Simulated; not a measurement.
`CN[SiH2]N` and `CN[SiH](N)N` differ in one atom or group.

PBE0-D4/def2-TZVP geometries, multiplicity 1. Each molecule was computed in one conformer, which needn't be the lowest.

```
                                          property  `CN[SiH2]N`
                 LUMO energy (PBE/def2-TZVPP) / eV         0.09
  size of the dipole moment (B3LYP/def2-TZVPP) / D         0.96
size of the dipole moment (ωB97M-V/def2-TZVPP) / D         0.98
             LUMO energy (ωB97M-V/def2-TZVPP) / eV         2.37
    size of the dipole moment (PBE/def2-TZVPP) / D         1.05
           HOMO–LUMO gap (ωB97M-V/def2-TZVPP) / eV        11.34
```

**Question.** Give the same properties after the change, and the shifts. (Estimate.)

**Answer.** The program gave:
```json
{"property": "LUMO energy (PBE/def2-TZVPP) / eV", "`CN[SiH](N)N`": "0.29", "shift": "0.20"}
{"property": "size of the dipole moment (B3LYP/def2-TZVPP) / D", "`CN[SiH](N)N`": "1.36", "shift": "0.40"}
{"property": "size of the dipole moment (ωB97M-V/def2-TZVPP) / D", "`CN[SiH](N)N`": "1.39", "shift": "0.41"}
{"property": "LUMO energy (ωB97M-V/def2-TZVPP) / eV", "`CN[SiH](N)N`": "2.45", "shift": "0.08"}
{"property": "size of the dipole moment (PBE/def2-TZVPP) / D", "`CN[SiH](N)N`": "1.38", "shift": "0.33"}
{"property": "HOMO–LUMO gap (ωB97M-V/def2-TZVPP) / eV", "`CN[SiH](N)N`": "11.32", "shift": "-0.02"}
```

With PBE0 the HOMO rises by 0.10 eV and the LUMO rises by 0.19 eV, so the gap widens by about 0.09 eV. PBE moves the HOMO by 0.12 eV and ωB97M-V by 0.09 eV. Dipoles are sizes alone; their direction can turn.

B3LYP here is the variant with VWN-RPA as its local correlation; programs differ in this.

Positive LUMOs are unbound, so they and the gaps depend on the basis.

Wall times of runs on species here (12 to 14 atoms): PBE0-D4/def2-TZVPP single point (2 runs), 2 to 3.5 s each; B97M-V/def2-TZVPP single point, 5.5 s; wB97M-V/def2-TZVPP single point (2 runs), 7 to 14 s each; PBE0-D4/def2-TZVP relaxation (2 runs), 18 to 34 s each; PBE0-D4/def2-TZVP vibrational analysis, 99 s. They ran on 4 threads of AMD EPYC 7B13 or Arm Neoverse V1. The hosts were shared, and the program was a development build.
